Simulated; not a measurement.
Polarisabilities and homonuclear dispersion coefficients (atomic units). Level of theory: scalar-relativistic Kohn-Sham, PBE, spin-polarised, spherical densities, finite nucleus; open shells are filled with parallel spins first (spin-orbit coupling, left out, can overturn this in heavy ions); Fermi nuclear charge, rms radius of each element as measured or else 0.836 A^(1/3) + 0.57 fm (a radial shooting solver on a logarithmic mesh with Libxc functionals). Response by self-consistent Sternheimer equations with the Hartree and adiabatic LDA kernel, the relativistic mass of each level held fixed and spin-orbit coupling left out. For heavy and open-shell atoms this level of theory can miss by tens of per cent. "Uncoupled" leaves out the induced potential. Quadrupole and octupole values are given only where no p, d or f shell is open.

| species | configuration | alpha1 (bohr^3) | alpha1, uncoupled | alpha2 (bohr^5) | alpha3 (bohr^7) | C6 | C8 | recommended alpha1 |
|---|---|---|---|---|---|---|---|---|
| Sm | [Xe] 4f6 6s2 | 185.5 | 356.3 | - | - | 3008 | - | 192 +/- 20 |
| Cf+ | [Rn] 5f10 7s1 | 52.20 | 87.51 | - | - | 468.1 | - | - |
| Lr+ | [Rn] 5f14 7s2 | 48.05 | 82.74 | 679.5 | 7001 | 493.6 | 29140 | - |
| W+ | [Xe] 4f14 5d4 6s1 | 33.88 | 56.67 | - | - | 288.8 | - | - |
| Lr | [Rn] 5f14 7s2 7p1 | 158.4 | 134.7 | - | - | 2471 | - | 320 +/- 20 |
| Sn | [Kr] 4d10 5s2 5p2 | 61.66 | 90.28 | - | - | 668.8 | - | 53 +/- 6 |
| Bh+ | [Rn] 5f14 6d4 7s2 | 31.72 | 61.31 | - | - | 343.1 | - | - |
| Hf | [Xe] 4f14 5d2 6s2 | 99.03 | 207.4 | - | - | 1266 | - | 103 +/- 6 |

Recommended values: Schwerdtfeger and Nagle, table of static dipole polarisabilities (2023 update), measured or computed.

Cost: 8 timed runs behind this took 1.4 to 2.8 s of wall time each (median 2.2 s), on one thread (processor not recorded).
